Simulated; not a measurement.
## Ligand exchange: C3H3F3 + GeH2(CH3)I → C2F3I + GeH2(CH3)2

Species: C3H3F3 `CC(F)=C(F)F`, singlet; GeH2(CH3)I, singlet; C2F3I (trifluoroiodoethylene) `FC(F)=C(F)I`, singlet; GeH2(CH3)2, singlet. The partners trade CH3 for I: C–CH3 and Ge–I bonds give way to C–I and Ge–CH3.

Shapes, held fixed at every level: PBE0-D4/def2-TZVP. Programs: an electronic-structure code. The zero-point and thermal change to 298 K, harmonic and unscaled (PBE0-D4/def2-TZVP), is -5.7 kJ/mol.

```json
{"level": "HF/def2-SVP", "kind": "Hartree–Fock", "ΔH(298 K) (kJ/mol)": "+186.9", "less CCSD(T)/def2-TZVPP": "+49.4", "core time (sum over the molecules)": "–"}
{"level": "PBE-D4/def2-TZVPP", "kind": "GGA", "ΔH(298 K) (kJ/mol)": "+135.8", "less CCSD(T)/def2-TZVPP": "-1.7", "core time (sum over the molecules)": "26 s"}
{"level": "r2SCAN-D4/def2-TZVPP", "kind": "meta-GGA", "ΔH(298 K) (kJ/mol)": "+143.8", "less CCSD(T)/def2-TZVPP": "+6.3", "core time (sum over the molecules)": "51 s"}
{"level": "BHLYP-D4/def2-TZVPP", "kind": "global hybrid", "ΔH(298 K) (kJ/mol)": "+157.3", "less CCSD(T)/def2-TZVPP": "+19.8", "core time (sum over the molecules)": "35 s"}
{"level": "PBE0-D4/def2-TZVPP", "kind": "global hybrid", "ΔH(298 K) (kJ/mol)": "+147.2", "less CCSD(T)/def2-TZVPP": "+9.7", "core time (sum over the molecules)": "36 s"}
{"level": "wB97M-V/def2-TZVPP", "kind": "range-separated hybrid", "ΔH(298 K) (kJ/mol)": "+144.3", "less CCSD(T)/def2-TZVPP": "+6.8", "core time (sum over the molecules)": "2 min"}
{"level": "CCSD(T)/def2-TZVPP", "kind": "coupled cluster or CI", "ΔH(298 K) (kJ/mol)": "+137.5", "less CCSD(T)/def2-TZVPP": "0.0", "core time (sum over the molecules)": "20 min"}
```

The highest level, CCSD(T)/def2-TZVPP, gives ΔH(298 K) = +137.5 kJ/mol; the levels span +135.8 to +186.9. The column of differences is taken from that level and isn't an error. No measured value is set beside it here. For atoms past krypton def2 sets carry core potentials with scalar relativity. Relativity is left out for Ge. Outer-core shells of Ge, I are correlated, in sets that cover them unevenly. Core time is wall time times threads, on shared x86 and Arm servers, and rough.

Cost: 32 timed runs behind this (inputs of 6 to 11 atoms) took 1 s to 4.2 min of wall time each (median 4.2 s), on 2 to 4 threads of Arm Neoverse V1 or Intel Xeon 6975P-C (where recorded), plus one NVIDIA H100 GPU for one of the runs. Among them: PBE-D4/def2-TZVPP single point (4 runs), 1 to 3.9 s each on 2 to 4 threads; PBE0-D4/def2-TZVPP single point (4 runs), 1.2 to 5.5 s each on 2 to 4 threads; wB97M-V/def2-TZVPP single point (4 runs), 4 to 18 s each on 2 to 4 threads; PBE0-D4/def2-TZVP vibrational analysis (4 runs), 48 s to 4.2 min each on 2 to 4 threads. Each time covers all that its run computed. Some hosts and some GPUs were shared, and the program was a development build.
